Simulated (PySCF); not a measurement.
Ga(H)2(F)(MeCN) (C2H5FGaN), SMILES CC#N.[F][GaH2] (of its parts, which are bonded in the computed structure), neutral, multiplicity 1.

Geometry optimised at PBE-D3(BJ)/def2-SVP. The structure was generated by enumeration; whether it is a known compound was not checked.

All values below come from PySCF 2.14.0 with PBE-D3(BJ)/def2-SVP.

Frequencies are harmonic and unscaled.

```tsv
mode	ν (cm⁻¹)	IR (km/mol)	moving atoms (share of kinetic energy)
1	3	0.1	H 95 %
2	39	5.1	F 42 %, C 22 %, N 22 %, H 11 %
3	68	2.1	N 53 %, H 21 %, C 21 %
4	173	2.3	N 38 %, F 30 %, C 20 %
5	196	27.0	Ga 42 %, C 33 %, N 17 %
6	362	2.2	C 52 %, H 37 %, N 10 %
7	387	0.8	C 51 %, N 29 %, H 19 %
8	473	22.1	H 73 %, N 19 %
9	514	57.0	H 89 %
10	635	84.3	F 74 %, Ga 23 %
11	661	215.9	H 96 %
12	717	87.5	H 96 %
13	961	1.4	C 52 %, N 29 %, H 19 %
14	993	7.2	H 65 %, C 35 %
15	995	7.1	H 65 %, C 34 %
16	1329	3.4	H 76 %, C 24 %
17	1380	14.9	H 97 %
18	1380	15.0	H 97 %
19	1905	276.8	H 98 %
20	1910	69.8	H 100 %
21	2346	44.1	C 61 %, N 38 %
22	2988	1.0	H 97 %
23	3089	4.2	H 90 %, C 10 %
24	3089	3.3	H 90 %, C 10 %
```
